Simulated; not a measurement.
Results of a calculation; reference values are marked as such.
Species: the lawrencium ion Lr96+. Configuration: [He] 2s2 2p3 (the NIST ground configuration). Code: a radial shooting solver on a logarithmic mesh with Libxc functionals. Model: non-relativistic Kohn-Sham, TPSS, spin-polarised, spherical densities, point nucleus; open shells are filled with parallel spins first (spin-orbit coupling, left out, can overturn this in heavy ions); meta-GGA in the generalised Kohn-Sham scheme; relativity is left out, which matters for an element this heavy.

Radial electron density D(r) = 4 pi r^2 rho(r):

```
   r/bohr * D(r) (the largest magnitude, 124, reaches the edge; | marks zero)
0.0007903 | *
0.0009576 |  *
 0.001151 |   *
 0.001395 |     *
  0.00169 |        *
 0.002048 |           *
 0.002481 |               *
 0.003006 |                    *
 0.003642 |                          *
 0.004413 |                                 *
 0.005305 |                                        *
 0.006428 |                                              *
 0.007788 |                                                   *
 0.009437 |                                                      *
  0.01143 |                                                     *
  0.01385 |                                                 *
  0.01679 |                                          *
  0.02034 |                                    *
  0.02445 |                                 *
  0.02963 |                                  *
   0.0359 |                                      *
  0.04349 |                                         *
   0.0527 |                                      *
  0.06386 |                             *
  0.07737 |                 *
  0.09375 |       *
   0.1127 |  *
   0.1365 |*
   0.1654 *
   0.2005 *
```

D(r) has 2 maxima, at r = 0.00990, 0.0442 bohr, and minima at 0.0257 bohr, inside which lie 2.26 electrons.

Timing: the calculation behind this took 0.05 s (wall time) on one thread (processor not recorded).
